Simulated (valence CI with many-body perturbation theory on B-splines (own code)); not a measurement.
**Hyperfine factors and g values of Db⁷⁴⁺**

Computed by configuration interaction combined with many-body perturbation theory (CI+MBPT): three valence electrons over a frozen Dirac-Fock core [Ar] 3d10, a basis of 11 s, 11 p, 10 d, 8 f, 5 g, 2 h functions for each j, with the one-electron correlation potential Σ1, the two-electron term Σ2, the three-electron term Σ3, Breit, model QED; selected CI, second order for the rest, scaled by the run's own slope (own B-spline code, finite nucleus).

No measured spectrum was set against this ion. As an estimate, large intervals hold to a few tenths of a per cent, small ones and those within an open d or f shell to about a per cent.

A/g_I is the dipole constant over the nuclear g factor μ/I (μ in nuclear magnetons, uniformly magnetised nucleus), B/Q the quadrupole constant per barn. Both hold the static response of the core; the bare values leave it out. Large factors of s and p1/2 electrons are usually good to 5 to 10 %; those of open d and f shells near neutrality can be off by tens of per cent, and small factors of p3/2, d and f electrons come from cancelling terms and can be off by a factor of two or in sign, in half-filled shells by more. B is blank for J = 1/2, where it vanishes, and for nearly pure S terms. Energies count from the lowest level.

Levels are named by their leading jj configuration (3d3/2^4 stands for four electrons in 3d with j = 3/2), which in mixed levels can hold well under half, so a name can repeat and another be missing. Letters in brackets count levels of one name in rising energy.

```csv
Level,E (Ry),g,A/g_I (MHz),A/g_I bare,B/Q (MHz/b),B/Q bare
(4s^2 4p1/2) J=1/2,0.00,0.647,5240000,5120000,,
(4s 4p1/2^2) J=1/2,13.93,2.035,1.32e+07,1.29e+07,,
(4s^2 4p3/2) J=3/2,48.54,1.321,240000,231000,551000,539000
(4s 4p1/2 4p3/2) J=3/2 [a],60.69,1.615,2510000,2450000,452000,442000
(4s 4p1/2 4p3/2) J=5/2,61.78,1.326,3820000,3720000,492000,481000
(4s 4p1/2 4p3/2) J=3/2 [b],63.13,1.013,402000,391000,257000,251000
(4s 4p1/2 4p3/2) J=1/2,63.34,1.300,-5720000,-5580000,,
(4s^2 4d3/2) J=3/2,69.12,0.798,89600,91100,107000,106000
(4p1/2^2 4p3/2) J=3/2,76.98,1.306,295000,284000,518000,507000
(4s^2 4d5/2) J=5/2,78.13,1.190,68400,68600,100000,98700
(4s 4p1/2 4d3/2) J=3/2 [a],80.21,0.514,-1010000,-984000,101000,100000
(4s 4p1/2 4d3/2) J=5/2,81.27,1.010,3740000,3650000,74100,73900
(4s 4p1/2 4d3/2) J=1/2,82.84,0.422,-5940000,-5780000,,
(4s 4p1/2 4d3/2) J=3/2 [b],83.18,1.236,3540000,3460000,68900,67900
(4s 4p1/2 4d5/2) J=5/2 [a],90.42,1.353,1150000,1120000,96300,94500
(4s 4p1/2 4d5/2) J=7/2,91.28,1.229,2640000,2580000,51700,50900
(4s 4p1/2 4d5/2) J=5/2 [b],91.98,1.032,16800,19700,99000,97100
(4s 4p1/2 4d5/2) J=3/2,92.15,1.118,-3530000,-3440000,51200,50400
(4p1/2^2 4d3/2) J=3/2,96.12,0.781,123000,120000,104000,103000
(4s^2 4f5/2) J=5/2,98.79,0.847,19900,23000,33600,30300
(4s^2 4f7/2) J=7/2,101.78,1.134,40500,41500,35400,30000
(4p1/2^2 4d5/2) J=5/2,106.17,1.186,-3800,1000,83800,82200
(4s 4p3/2^2) J=5/2,109.74,1.435,2800000,2730000,58600,57300
(4s 4p1/2 4f5/2) J=5/2 [a],110.94,0.698,-739000,-718000,32600,29400
(4s 4p3/2^2) J=1/2,111.83,1.959,1.32e+07,1.29e+07,,
(4s 4p1/2 4f5/2) J=7/2,111.84,0.990,2610000,2550000,-6670,-9020
(4s 4p3/2^2) J=3/2,111.93,1.010,-2790000,-2720000,-42600,-42200
(4s 4p1/2 4f5/2) J=5/2 [b],112.44,1.069,1820000,1770000,57500,54400
(4s 4p1/2 4f5/2) J=3/2,112.70,0.828,-3200000,-3120000,-5260,-6120
(4s 4p1/2 4f7/2) J=7/2 [a],114.13,1.220,574000,562000,26900,21600
(4s 4p1/2 4f7/2) J=9/2,115.05,1.177,2060000,2010000,-19000,-23300
(4s 4p1/2 4f7/2) J=7/2 [b],115.34,1.051,76700,77800,63200,57700
(4s 4p1/2 4f7/2) J=5/2,115.53,1.065,-2500000,-2440000,4750,1100
(4p1/2 4p3/2^2) J=3/2,124.96,1.447,-703000,-689000,15200,14900
(4p1/2 4p3/2^2) J=5/2,125.04,1.168,1260000,1230000,9390,9130
(4p1/2 4p3/2^2) J=1/2,126.10,0.654,5300000,5160000,,
(4p1/2^2 4f5/2) J=5/2,126.71,0.858,91800,90700,16500,13700
(4s 4p3/2 4d3/2) J=3/2 [a],129.80,1.269,1330000,1290000,784,-50.3
(4s 4p3/2 4d3/2) J=1/2 [a],129.83,2.201,6100000,5940000,,
(4p1/2^2 4f7/2) J=7/2,129.85,1.133,16400,20200,7820,2830
```

The calculation behind this took 1.7 min (wall time) on one thread of AMD EPYC 7R43 (Zen 3). The host was shared, so the time is rough.
